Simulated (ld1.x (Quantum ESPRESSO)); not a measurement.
## zinc: TM pseudisation with PBE, scalar-relativistic reference atom.

ld1.x (Quantum ESPRESSO) 7.5 was run on this input:

```
&input
   title='Zn', zed=30., rel=1, dft='PBE', iswitch=3,
   config='[Ar] 3d10 4s2 4p0',
   nld=3, rlderiv=1.05, eminld=-11.0, emaxld=5.0, deld=0.04
 /
 &inputp
   pseudotype=2, tm=.true., lloc=-1, rcloc=0.75,
   nlcc=.true., new_core_ps=.true.,
   file_pseudopw='Zn.UPF', file_wfcaegen='ae.wfc', file_wfcncgen='nc.wfc', file_beta='beta', file_chi='chi'
 /
3
3S  1  0   2.00   0.00  0.90  0.90  0.0
3P  2  1   6.00   0.00  0.95  0.95  0.0
3D  3  2  10.00   0.00  0.80  0.80  0.0
 &test
   configts(1)='3s2 3p6 3d10 4s2 4p0'
 /
```

Command:

```bash
ld1.x < Zn.in > Zn.out
```

The program printed (shortened: banner, matrices, multipoles, cross overlaps and the repeated all-electron block are left out):

```
Program LD1 v.7.5
     --------------------------- All-electron run ----------------------------

     Zn
     scalar relativistic calculation

     atomic number is 30.00
     dft =PBE   lsd =0 sic =0 latt =0  beta=0.20 tr2=1.0E-14
     Exchange-correlation= PBE
                           (   1   4   3   4   0   0   0)
     mesh =1201 r(mesh) =  99.36527 a.u. xmin = -7.00 dx = 0.01250
     1 Ry =  13.60569312 eV, c = 137.03599908

     n l     nl                  e(Ry)          e(Ha)          e(eV)
     1 0     1S 1( 2.00)      -700.1289      -350.0645     -9525.7391
     2 0     2S 1( 2.00)       -85.1358       -42.5679     -1158.3320
     2 1     2P 1( 6.00)       -73.7947       -36.8974     -1004.0284
     3 0     3S 1( 2.00)        -9.4984        -4.7492      -129.2320
     3 1     3P 1( 6.00)        -6.1299        -3.0650       -83.4022
     3 2     3D 1(10.00)        -0.7453        -0.3726       -10.1401
     4 0     4S 1( 2.00)        -0.4394        -0.2197        -5.9784
     4 1     4P 1( 0.00)        -0.0820        -0.0410        -1.1157

     final scf error:  2.0E-15 reached in  27 iterations

     Etot =   -3592.040867 Ry,   -1796.020433 Ha,  -48872.205716 eV

     Ekin =    3649.231452 Ry,    1824.615726 Ha,   49650.323265 eV
     Encl =   -8655.752198 Ry,   -4327.876099 Ha, -117767.508157 eV
     Eh   =    1557.506062 Ry,     778.753031 Ha,   21190.949512 eV
     Exc  =    -143.026182 Ry,     -71.513091 Ha,   -1945.970336 eV

     normalization and overlap integrals

     s(1S/1S) =  1.000000  <r> =   0.0503  <r2> =    0.0034  r(max) =   0.0329
     s(2S/2S) =  1.000000  <r> =   0.2262  <r2> =    0.0604  r(max) =   0.1894
     s(2P/2P) =  1.000000  <r> =   0.1983  <r2> =    0.0482  r(max) =   0.1513
     s(3S/3S) =  1.000000  <r> =   0.6810  <r2> =    0.5360  r(max) =   0.5908
     s(3P/3P) =  1.000000  <r> =   0.7133  <r2> =    0.6015  r(max) =   0.5908
     s(3D/3D) =  1.000000  <r> =   0.9115  <r2> =    1.1324  r(max) =   0.5691
     s(4S/4S) =  1.000000  <r> =   2.6547  <r2> =    8.2934  r(max) =   2.0882
     s(4P/4P) =  1.000000  <r> =   4.3426  <r2> =   23.2889  r(max) =   3.0765

     ------------------------ End of All-electron run ------------------------

     --------------------- Generating NC pseudopotential ---------------------

      Generating local potential from pseudized AE potential:
      Matching radius rcloc =   0.7500

      Local pseudo, rcloc= 0.759 Estimated cut-off energy=    43.12 Ry

      Computing core charge for nlcc:

       r > 0.31 : true rho core
      Core charge pseudized with two Bessel functions
      Integrated core pseudo-charge :   9.67

      Wfc   3S  rcut= 0.904  Using Troullier-Martins method

      Wfc   3P  rcut= 0.950  Using Troullier-Martins method

      Wfc   3D  rcut= 0.798  Using Troullier-Martins method

     ------------------- End of pseudopotential generation -------------------

     Computing logarithmic derivative in   1.04349
     Computing logarithmic derivative in   1.04349
     Computing the partial wave expansion
     R is outside the sphere for l=    0 j= 0.00
     R is outside the sphere for l=    1 j= 0.00
     R is outside the sphere for l=    2 j= 0.00

     ---------------------- Testing the pseudopotential ----------------------

     Zn
     scalar relativistic calculation

     atomic number is 30.00   valence charge is 20.00
     dft =PBE   lsd =0 sic =0 latt =0  beta=0.20 tr2=1.0E-14
     mesh =1201 r(mesh) =  99.36527 xmin = -7.00 dx = 0.01250

     n l     nl             e AE (Ry)        e PS (Ry)    De AE-PS (Ry)
     1 0     3S   1( 2.00)       -9.49837       -9.49843        0.00006
     2 1     3P   1( 6.00)       -6.12995       -6.13001        0.00007
     3 2     3D   1(10.00)       -0.74529       -0.74526       -0.00003
     2 0     4S   1( 2.00)       -0.43941       -0.45855        0.01914  !
     3 1     4P   1( 0.00)       -0.08200       -0.08263        0.00063

     eps = 4.8E-15  iter = 21

     Etot =   -3592.040867 Ry,   -1796.020433 Ha,  -48872.205716 eV
     Etotps =  -504.414176 Ry,    -252.207088 Ha,   -6862.904482 eV

     Ekin =     282.233218 Ry,     141.116609 Ha,    3839.978548 eV
     Encl =   -1083.664174 Ry,    -541.832087 Ha,  -14744.002198 eV
     Ehrt =     402.380349 Ry,     201.190175 Ha,    5474.663552 eV
     Ecxc =     -95.351615 Ry,     -47.675808 Ha,   -1297.324818 eV
     (Ecc =     -49.352351 Ry,     -24.676176 Ha,    -671.472945 eV)
     Epseu=     -10.011953 Ry,      -5.005977 Ha,    -136.219566 eV

     ---------------------- End of pseudopotential test ----------------------
```

ld1.x takes every shell without a wave as core, so the model core holds the 4s electrons as well and exchange and correlation see them twice. This cancels in the reference configuration, but the file is broken for other ones, and its errors say nothing about a proper core correction.

Generation and configuration tests took about 1.5 s on one core of a shared server CPU.

Transferability test of the new file with ld1.x, input:

```
&input
   title='Zn', zed=30., rel=1, dft='PBE', iswitch=2,
   config='[Ar] 3d10 4s2 4p0'
 /
 &test
   file_pseudo='Zn.UPF', nconf=8,
   configts(1)='3s2 3p6 3d10 4s2 4p0',
   configts(2)='3s2 3p6 3d10 4s1 4p0',
   configts(3)='3s2 3p6 3d10 4s0 4p0',
   configts(4)='3s2 3p6 3d9 4s0 4p0',
   configts(5)='3s2 3p6 3d10 4s0 4p2',
   configts(6)='3s2 3p5 3d10 4s2 4p0',
   configts(7)='3s2 3p6 3d8 4s0 4p0',
   configts(8)='3s2 3p6 3d10 4s1 4p1'
 /
```

```bash
ld1.x < Zn.test.in > Zn.test.out
```

Pseudopotential blocks of its output, shortened (energy terms left out):

```
     ---------------------- Testing the pseudopotential ----------------------

     n l     nl             e AE (Ry)        e PS (Ry)    De AE-PS (Ry)
     1 0     3S   1( 2.00)       -9.49837       -9.49843        0.00006
     2 1     3P   1( 6.00)       -6.12995       -6.13001        0.00007
     3 2     3D   1(10.00)       -0.74529       -0.74526       -0.00003
     2 0     4S   1( 2.00)       -0.43941       -0.45855        0.01914  !
     3 1     4P   1( 0.00)       -0.08200       -0.08263        0.00063

     eps = 4.7E-15  iter = 21

     Etot =   -3592.040867 Ry,   -1796.020433 Ha,  -48872.205716 eV
     Etotps =  -504.414178 Ry,    -252.207089 Ha,   -6862.904510 eV

     ---------------------- End of pseudopotential test ----------------------

          ---------------------- Testing the pseudopotential ----------------------

     n l     nl             e AE (Ry)        e PS (Ry)    De AE-PS (Ry)
     1 0     3S   1( 2.00)      -10.20896      -10.23474        0.02578  !
     2 1     3P   1( 6.00)       -6.84159       -6.86690        0.02532  !
     3 2     3D   1(10.00)       -1.45234       -1.47768        0.02534  !
     2 0     4S   1( 1.00)       -1.02881       -1.08207        0.05326  !
     3 1     4P   1( 0.00)       -0.57164       -0.60152        0.02988  !

     eps = 3.7E-15  iter = 14

     Etot =   -3591.314101 Ry,   -1795.657050 Ha,  -48862.317563 eV
     Etotps =  -503.651738 Ry,    -251.825869 Ha,   -6852.530995 eV
     dEtot_ae =       0.726766 Ry
     dEtot_ps =       0.762439 Ry,   Delta E=      -0.035674 Ry

     ---------------------- End of pseudopotential test ----------------------

          ---------------------- Testing the pseudopotential ----------------------

     n l     nl             e AE (Ry)        e PS (Ry)    De AE-PS (Ry)
     1 0     3S   1( 2.00)      -11.03312      -11.08543        0.05232  !
     2 1     3P   1( 6.00)       -7.66650       -7.71768        0.05118  !
     3 2     3D   1(10.00)       -2.26787       -2.31992        0.05205  !
     2 0     4S   1( 0.00)       -1.69262       -1.78460        0.09198  !
     3 1     4P   1( 0.00)       -1.15083       -1.22114        0.07032  !

     eps = 1.2E-15  iter = 10

     Etot =   -3589.958585 Ry,   -1794.979293 Ha,  -48843.874834 eV
     Etotps =  -502.223901 Ry,    -251.111951 Ha,   -6833.104280 eV
     dEtot_ae =       2.082281 Ry
     dEtot_ps =       2.190277 Ry,   Delta E=      -0.107995 Ry

     ---------------------- End of pseudopotential test ----------------------

          ---------------------- Testing the pseudopotential ----------------------

     n l     nl             e AE (Ry)        e PS (Ry)    De AE-PS (Ry)
     1 0     3S   1( 2.00)      -12.57409      -12.63166        0.05757  !
     2 1     3P   1( 6.00)       -9.19206       -9.24814        0.05607  !
     3 2     3D   1( 9.00)       -3.72772       -3.78371        0.05599  !
     2 0     4S   1( 0.00)       -2.61361       -2.73377        0.12016  !
     3 1     4P   1( 0.00)       -1.95828       -2.04584        0.08757  !

     eps = 2.4E-15  iter = 10

     Etot =   -3586.979404 Ry,   -1793.489702 Ha,  -48803.341013 eV
     Etotps =  -499.190142 Ry,    -249.595071 Ha,   -6791.827876 eV
     dEtot_ae =       5.061462 Ry
     dEtot_ps =       5.224036 Ry,   Delta E=      -0.162574 Ry

     ---------------------- End of pseudopotential test ----------------------

          ---------------------- Testing the pseudopotential ----------------------

     n l     nl             e AE (Ry)        e PS (Ry)    De AE-PS (Ry)
     1 0     3S   1( 2.00)       -9.80112       -9.81359        0.01247  !
     2 1     3P   1( 6.00)       -6.43349       -6.44507        0.01157  !
     3 2     3D   1(10.00)       -1.04121       -1.05257        0.01136  !
     2 0     4S   1( 0.00)       -0.62419       -0.65293        0.02874  !
     3 1     4P   1( 2.00)       -0.21038       -0.20794       -0.00244

     eps = 7.9E-15  iter = 15

     Etot =   -3591.264871 Ry,   -1795.632436 Ha,  -48861.647761 eV
     Etotps =  -503.587208 Ry,    -251.793604 Ha,   -6851.653013 eV
     dEtot_ae =       0.775995 Ry
     dEtot_ps =       0.826970 Ry,   Delta E=      -0.050974 Ry

     ---------------------- End of pseudopotential test ----------------------

          ---------------------- Testing the pseudopotential ----------------------

     n l     nl             e AE (Ry)        e PS (Ry)    De AE-PS (Ry)
     1 0     3S   1( 2.00)      -10.83255      -10.82987       -0.00269
     2 1     3P   1( 5.00)       -7.45107       -7.44734       -0.00372
     3 2     3D   1(10.00)       -1.99155       -1.99516        0.00361
     2 0     4S   1( 2.00)       -1.17481       -1.21767        0.04286  !
     3 1     4P   1( 0.00)       -0.66241       -0.67688        0.01446  !

     eps = 8.8E-15  iter = 16

     Etot =   -3585.276624 Ry,   -1792.638312 Ha,  -48780.173503 eV
     Etotps =  -497.648344 Ry,    -248.824172 Ha,   -6770.850647 eV
     dEtot_ae =       6.764243 Ry
     dEtot_ps =       6.765834 Ry,   Delta E=      -0.001591 Ry

     ---------------------- End of pseudopotential test ----------------------

          ---------------------- Testing the pseudopotential ----------------------

     n l     nl             e AE (Ry)        e PS (Ry)    De AE-PS (Ry)
     1 0     3S   1( 2.00)      -14.31628      -14.37852        0.06224  !
     2 1     3P   1( 6.00)      -10.91508      -10.97461        0.05954  !
     3 2     3D   1( 8.00)       -5.39104       -5.44800        0.05696  !
     2 0     4S   1( 0.00)       -3.64200       -3.79536        0.15336  !
     3 1     4P   1( 0.00)       -2.88474       -2.98612        0.10139  !

     eps = 5.7E-15  iter = 16

     Etot =   -3582.436132 Ry,   -1791.218066 Ha,  -48741.526649 eV
     Etotps =  -494.589744 Ry,    -247.294872 Ha,   -6729.236284 eV
     dEtot_ae =       9.604734 Ry
     dEtot_ps =       9.824433 Ry,   Delta E=      -0.219699 Ry

     ---------------------- End of pseudopotential test ----------------------

          ---------------------- Testing the pseudopotential ----------------------

     n l     nl             e AE (Ry)        e PS (Ry)    De AE-PS (Ry)
     1 0     3S   1( 2.00)       -9.66343       -9.67010        0.00667  !
     2 1     3P   1( 6.00)       -6.29548       -6.30176        0.00628  !
     3 2     3D   1(10.00)       -0.90727       -0.91343        0.00616  !
     2 0     4S   1( 1.00)       -0.54398       -0.56872        0.02474  !
     3 1     4P   1( 1.00)       -0.15440       -0.15355       -0.00085

     eps = 6.7E-15  iter = 17

     Etot =   -3591.667036 Ry,   -1795.833518 Ha,  -48867.119490 eV
     Etotps =  -504.017848 Ry,    -252.008924 Ha,   -6857.512175 eV
     dEtot_ae =       0.373831 Ry
     dEtot_ps =       0.396329 Ry,   Delta E=      -0.022499 Ry

     ---------------------- End of pseudopotential test ----------------------
```
